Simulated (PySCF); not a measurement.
Compound: C₆H₁₂F₂OSi.
SMILES with atom numbers: `[CH3:1][CH2:2][O:3][C:4]1([CH:5]([F:6])[F:7])[CH2:8][SiH2:9][CH2:10]1`

NICS is the negative of the GIAO shielding at a point without a nucleus: at the ring centre (0) and 1 Å above and below it (1); zz is the component along the ring normal. Level: GIAO PBE0/pcSseg-1 (PySCF, non-relativistic, gas phase) on the GFN2-xTB geometry, one conformer.

Ring bond lengths (Å), with Mayer bond orders in brackets: C4–C8 1.547 (0.96), C8–Si9 1.911 (0.93), Si9–C10 1.912 (0.92), C10–C4 1.542 (0.96).

Task: What do the NICS probes read (ppm)?

Result: 
| ring | type | NICS(0) | NICS(1), two faces | NICS(1)zz, two faces | rms pucker (Å) | centre to ring atoms, mean (Å) |
| --- | --- | --- | --- | --- | --- | --- |
| C4–C8–Si9–C10 | 4-membered ring with Si; formal bonds all single | -1.3 | -2.5 / -1.0 | -3.3 / 5.0 | 0.09 | 1.21 |

Task: What can be read from them?

Result: 
- C4–C8–Si9–C10: mean NICS(1)zz 0.8 ppm, near zero. C4, C8, Si9, C10 have four or more neighbours; no verdict on aromaticity is drawn. The two faces differ by 8.3 ppm, so no symmetry operation interchanges them.

Task: How shielded are the nuclei of the rings and their hydrogens (means over atoms taken as equivalent)?

Result: 
| atoms | environment | σ isotropic (ppm) | principal values of the symmetric part, first atom (ppm) |
| --- | --- | --- | --- |
| C4 | sp3 carbon bound to oxygen | 106.9 | 85.4, 97.2, 138.0 |
| C8 (×2) | sp3 carbon bound to silicon | 169.0 | 154.2, 167.7, 198.2 |
| Si9 | SiH2 silicon | 407.3 | 357.3, 415.8, 448.9 |
| H on C8 (×2) | methylene hydrogen | 30.18 | 26.1, 29.4, 35.5 |
| H on C8 (×2) | methylene hydrogen | 29.87 | 25.9, 28.1, 35.0 |
| H on Si9 | Si–H hydrogen | 27.34 | 23.5, 26.2, 32.2 |
| H on Si9 | Si–H hydrogen | 27.16 | 23.5, 24.6, 33.3 |

Shape of the structure used: `[CH3:1][CH2:2][O:3][C:4]1([CH:5]([F:6])[F:7])[CH2:8][SiH2:9][CH2:10]1`: C1–C2–O3–C4 160°, C2–O3–C4–C5 64°, O3–C4–C5–F6 166°.

Cost: the PBE0/pcSseg-1 NMR shielding run behind this (22 atoms in its input) took 2.4 min of wall time on one thread of Intel Xeon at 2.5 GHz, with a peak memory of 1.1 GiB. The host was shared with other jobs.
